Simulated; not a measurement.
Reactions of `OB(F)O[SiH3]`.

Isolated molecules relaxed with PBE0-D4/def2-TZVP; ΔE leaves out vibrations. CBS: MP2 limit from def2 TZ/QZ plus the TZ coupled-cluster correction, frozen cores. This one scheme is used for every species, atoms too. Functionals use def2-TZVPP. Open shells (•) are unrestricted, without spin–orbit coupling. Spin–orbit coupling would lower the free atoms: a little for F. Bonds to Br are less sure, by a few kJ/mol each and by 10 to 20 or more in all where they break to atoms, as the def2 sets lack core-valence functions. Scalar relativity is left out up to krypton. One conformer a species, not always the lowest.

```tsv
reaction	CCSD/CBS(def2) (kJ/mol)	B2PLYP (kJ/mol)	ωB97X-V (kJ/mol)	CCSD(T)/CBS(def2) (kJ/mol)
`OB(F)O[SiH3]` + `CB1CN1` → `CB1CN1[SiH3]` + `OB(O)F`	17	16	17	15
`OB(F)O[SiH3]` → `O[B]O[SiH3]`• + F•	716	709	718	725
`OB(F)O[SiH3]` → `OB[SiH](O)F`	153	157	153	151
`OB(F)O[SiH3]` + CH₃OH → `COB(F)O[SiH3]` + H₂O	-5	-1	-2	-6
`OB(F)O[SiH3]` + H₂ → `FBO[SiH3]` + H₂O	102	106	107	104
`OB(F)O[SiH3]` + H₂S → `FB(S)O[SiH3]` + H₂O	69	72	69	65
`OB(F)O[SiH3]` + HBr → `OB(Br)O[SiH3]` + H–F	63	70	67	58
`OB(F)O[SiH3]` + HBr → `OB(F)Br` + `O[SiH3]`	62	60	59	59
`OB(F)O[SiH3]` + CH₃OH → `COB(O)O[SiH3]` + H–F	24	30	28	22
`OB(F)O[SiH3]` + H–F → `FB(F)O[SiH3]` + H₂O	-13	-14	-13	-12
```

Largest T1 diagnostic: 0.015, for `O[B]O[SiH3]`•.

Wall times of runs on species here: PBE0-D4/def2-TZVP vibrational analysis (18 runs), 0.15 s to 4.2 min each. They ran on 2 to 4 threads of various AMD EPYC and Arm Neoverse processors (where recorded), plus one NVIDIA H100 GPU for one of the runs. Some shared hosts and GPUs; development build.
